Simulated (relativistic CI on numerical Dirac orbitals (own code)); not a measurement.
**Cubic crystal-field splitting of No3+ by operator equivalents**

Problem. No3+ (5f13) sits in a cubic field with the Wybourne parameters B⁴₀ = 6720 and B⁶₀ = 2110 cm⁻¹. Find the levels of its ground J multiplet, neglecting the mixing with the other J.

Working.
1. One f hole has the ground level ²F7/2 with g_J = 8/7 and the Stevens factors β = −2/1155 and γ = 4/27027.
2. Stevens form: B₄ = β B⁴₀/8 = -1.4545 and B₆ = γ B⁶₀/16 = 0.01952 cm⁻¹, in H = B₄(O₄⁰ + 5O₄⁴) + B₆(O₆⁰ − 21O₆⁴).
3. For J = 7/2 the eigenvalues are E(Γ6) = 840B₄ − 25200B₆ = -1713.7, E(Γ7) = −1080B₄ − 15120B₆ = 1275.8 and E(Γ8) = 120B₄ + 20160B₆ = 218.9 cm⁻¹.
4. Order and energies above the lowest: Γ6 0.0, Γ8 1932.6, Γ7 2989.5 cm⁻¹. A Γ6 ground doublet has the isotropic |g| = 2.667.

Check. Diagonalising spin-orbit coupling (free-ion gap 18071 cm⁻¹, from a Dirac-Coulomb-Breit calculation) and field together in all 14 states gives Γ6 0.0, Γ8 1812.9, Γ7 2989.5 cm⁻¹, with |g| = 2.667. The other multiplet starts at 19265 cm⁻¹; the differences from the hand values come from J mixing and grow with the ratio of the field to that gap.
